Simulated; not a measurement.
Cu(THT)(CN) (C₅H₈CuNS), 16 atoms. Hardware: 4 threads of Arm Neoverse V2 on a shared host.

The 6-31G sets use Cartesian d functions. Correlated methods freeze 20 core orbitals.

Task: How many basis functions does each of these runs have, and roughly what does it cost? CCSD(T)/def2-SVP, charge 0 singlet, energy, from earlier orbitals; PBE0-D4/def2-TZVP, charge 1 doublet, energy, from earlier orbitals; MP2/def2-TZVP, charge 0 singlet, energy, from earlier orbitals; PBE-D4/def2-TZVP, charge 1 doublet at the geometry of the charge 0 singlet, energy, from earlier orbitals; B3LYP-D4/6-31G, charge 0 singlet, energy; PBE-D4/def2-TZVP, charge 1 doublet, energy, from earlier orbitals; PBE-D4/def2-SVP, charge 1 doublet, relaxation, 20 steps; PBE0-D4/def2-SVP, charge 0 singlet, energy, from earlier orbitals; r2SCAN0-D4/def2-TZVP, charge 0 singlet, energy, from earlier orbitals; r2SCAN-D4/def2-TZVP, charge 0 singlet, energy and forces, from earlier orbitals; PBE-D4/def2-SVP, charge 0 singlet, energy, from earlier orbitals; PBE-D4/def2-SVP, charge 0 singlet, relaxation, 8 steps.

Result: Other jobs shared the machine, so times can vary by a factor of up to 3. A dash marks memory too small to be measured apart from the calling script's.

| run | functions | fitting or Cholesky vectors | wall time | peak host memory (GiB) |
| --- | --- | --- | --- | --- |
| B3LYP-D4/6-31G, charge 0 singlet, energy | 112 | 1446 | 2.2 s | – |
| PBE-D4/def2-SVP, charge 0 singlet, energy, from earlier orbitals | 173 | 2015 | 2.4 s | – |
| PBE0-D4/def2-SVP, charge 0 singlet, energy, from earlier orbitals | 173 | 1799 | 3.3 s | – |
| MP2/def2-TZVP, charge 0 singlet, energy, from earlier orbitals | 316 | 2287 | 9 s | 1.2 |
| r2SCAN-D4/def2-TZVP, charge 0 singlet, energy and forces, from earlier orbitals | 316 | 2121 | 11 s | – |
| r2SCAN0-D4/def2-TZVP, charge 0 singlet, energy, from earlier orbitals | 316 | 2220 | 12 s | 1.5 |
| PBE-D4/def2-TZVP, charge 1 doublet, energy, from earlier orbitals | 316 | 2121 | 12 s | 0.7 |
| PBE-D4/def2-TZVP, charge 1 doublet at the geometry of the charge 0 singlet, energy, from earlier orbitals | 316 | 2121 | 13 s | 0.7 |
| PBE-D4/def2-SVP, charge 0 singlet, relaxation, 8 steps | 173 | 2015 | 16 s | – |
| CCSD(T)/def2-SVP, charge 0 singlet, energy, from earlier orbitals | 173 | 1799 | 77 s | 2 |
| PBE-D4/def2-SVP, charge 1 doublet, relaxation, 20 steps | 173 | 2015 | 81 s | – |
| PBE0-D4/def2-TZVP, charge 1 doublet, energy, from earlier orbitals | 316 | 2220 | 97 s | 1.7 |
